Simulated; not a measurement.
PBE against CCSD(T) for [NaF]+. Each level is taken at its own relaxed geometries (where no basis is named, def2-TZVP; correlated levels with the program's default frozen cores; DFT functionals carry a dispersion term only where D3 is named).

The structure compared is the lowest at CCSD(T) among those that both levels reach and that pass the checks made (modes over 15 cm⁻¹, clear bonding, no singlet with degenerate open orbitals and, where defined, T1 under 0.022 for singlets or 0.03 for open shells and <S²> within 0.1 of the pure value). Its geometry at PBE:

```xyz
2

Na    -0.6647    -0.5631    -0.9007
F      0.6647     0.5631     0.9007
```
Charge +1, spin multiplicity 2.

```tsv
quantity	PBE	r2SCAN	B3LYP (VWN5)	PBE0	CCSD(T)
mean F–Na bond of the doublet (Å)	2.506	2.496	2.487	2.497	?
highest mode of the doublet (cm⁻¹)	141	134	139	137	?
```

### Question
Estimate the withheld CCSD(T) values from the levels shown.

### Answer

- mean F–Na bond of the doublet (Å), CCSD(T): 2.520
- highest mode of the doublet (cm⁻¹), CCSD(T): 126

PBE − CCSD(T): mean F–Na bond of the doublet (Å) -0.014; highest mode of the doublet (cm⁻¹) +15.

Open shells are unrestricted. CCSD(T) started from a stationary point reached with PBE0/def2-TZVP. Multiplicity 4 is left out (unconverged or unlike at the two levels, or too high above the lowest end found). The multiplicity alone is fixed; the levels may sit in different spatial states. 

CCSD(T) is a level with limits of its own, so these are differences from it and not errors. Differences are taken before rounding.
Like structures have the same bonds, angles within 12° and torsions within 30°; open shells and d-metal species must also agree within 0.045 Å and 12 % in the top mode, and such a diatomic may not be both longer by over 0.015 Å and stiffer by over 3 % at one level, to screen out the grossest mismatches of electronic state.
CCSD(T): Frozen core orbitals: 2, fewer than the noble-gas cores hold.
Bonds are judged by distance (1.2 times the sum of covalent radii, 1.32 for bridging hydrogen, 1.5 where pieces are held stiffly; atoms across a flat four-ring of two O, N, S or halogen bridges, and doubly bridged s-block atoms, are not joined).
